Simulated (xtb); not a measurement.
H$_{6}$OSi$_{2}$, charge -1, doublet, geometry from GFN2-xTB (a state made from the parent by changing its charge; the spin is typed, not shown lowest), atoms displaced at random by about 0.06 Å a coordinate; xtb with GFN2-xTB.

This input is right and runs as meant.

xtb was given this input:
```
$ xtb mol.xyz --gfn 2 --chrg -1 --uhf 1 --opt --json

# file mol.xyz
9

Si     1.61726953    -0.28527434     0.01233475
O     -0.14688022     0.02403669    -0.13315691
Si    -1.63850466     0.28670077    -0.05597503
H      1.85557630    -0.77569896    -1.32980405
H      2.12096986     0.95428759     0.37479700
H      1.65400071    -1.30064407     1.14719987
H     -2.36609500    -0.44467831     0.89419451
H     -2.22839249    -0.08046689    -1.49454065
H     -2.06162956     1.72671535     0.19698100
```

It converges to -10.79557 Eh.

Edit:
```diff
-$ xtb mol.xyz --gfn 2 --chrg -1 --uhf 1 --opt --json
+$ xtb mol.xyz --gfn 3 --chrg -1 --uhf 1 --opt --json
```

Q: Predict the outcome of the edited job.

A: --gfn 3 names no method. The program accepts it and gives the same energy as the correct input, -10.79557 Eh, so here the slip does no harm.

Edit:
```diff
-$ xtb mol.xyz --gfn 2 --chrg -1 --uhf 1 --opt --json
+$ xtb mol.xyz --gfn 2 --chrg -1 --uhf 1 --opt --optimise --json
```

Q: What does the program do after this edit?

A: An option is misspelt. The program ignores the option; the run is otherwise unchanged.

Edit:
```diff
-$ xtb mol.xyz --gfn 2 --chrg -1 --uhf 1 --opt --json
+$ xtb mol.xyz --gfn 2 --chrg -1 --uhf 1 --opt --cycles 2 --json
```

Q: What happens when this is run?

A: --cycles 2 stops the optimiser early. The run doesn't converge: `*** FAILED TO CONVERGE GEOMETRY OPTIMIZATION IN 2 ITERATIONS ***`.
